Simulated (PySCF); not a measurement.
H₄Cl₂Ga₂, singlet, geometry from GFN2-xTB (such geometries of metal compounds can be far from the true shape). Base run: B3LYP/6-31G in PySCF.

Input for PySCF:
```python
from pyscf import gto, scf, dft

mol = gto.Mole()
mol.atom = '''
    Ga    1.62823657   -0.00036329   -0.00619101
    Ga   -1.62823657    0.00036329    0.00619101
    Cl    0.00032830    1.60113949   -0.00761274
    H     2.36593194    0.00596088    1.35574437
    H     2.35555095   -0.00701433   -1.37369677
    Cl   -0.00032830   -1.60113949    0.00761274
    H    -2.35555095    0.00701433    1.37369677
    H    -2.36593194   -0.00596088   -1.35574437
'''
mol.basis = '6-31g'
mol.verbose = 4
mol.build()

mf = dft.RKS(mol)
mf.xc = 'b3lyp'
mf.kernel()
```

The base run was repeated with changes; each row names its change, and settings that it needs were set with it.

```json
[
 {"change": "base", "ΔE vs base (µEh)": "0.0", "SCF cycles": "8", "outcome": "converged"},
 {"change": "DIIS = ADIIS", "ΔE vs base (µEh)": "0.0", "SCF cycles": "11", "outcome": "converged"},
 {"change": "diis = off; damp = 0.6 (with mf.diis_start_cycle = 200; with mf.max_cycle = 150)", "ΔE vs base (µEh)": "0.0", "SCF cycles": "17", "outcome": "converged"},
 {"change": "damp = 0.5; diis_start_cycle = 5", "ΔE vs base (µEh)": "0.0", "SCF cycles": "9", "outcome": "converged"},
 {"change": "conv_tol = 1e-12", "ΔE vs base (µEh)": "0.0", "SCF cycles": "25", "outcome": "converged"},
 {"change": "init_guess = mod_huckel", "ΔE vs base (µEh)": "0.0", "SCF cycles": "8", "outcome": "converged"},
 {"change": "diis_space = 20", "ΔE vs base (µEh)": "0.0", "SCF cycles": "8", "outcome": "converged"},
 {"change": "conv_tol = 1e-6", "ΔE vs base (µEh)": "0.0", "SCF cycles": "6", "outcome": "converged"},
 {"change": "init_guess = atom", "ΔE vs base (µEh)": "0.0", "SCF cycles": "8", "outcome": "converged"},
 {"change": "level_shift = 0.3 (with mf.max_cycle = 100)", "ΔE vs base (µEh)": "0.0", "SCF cycles": "13", "outcome": "converged"},
 {"change": "diis = off (with mf.max_cycle = 100)", "ΔE vs base (µEh)": "-", "SCF cycles": "100", "outcome": "not converged"},
 {"change": "level_shift = 0.5 (with mf.max_cycle = 100)", "ΔE vs base (µEh)": "0.0", "SCF cycles": "17", "outcome": "converged"},
 {"change": "solver = newton; init_guess = 1e", "ΔE vs base (µEh)": "0.0", "SCF cycles": "-", "outcome": "converged"}
]
```
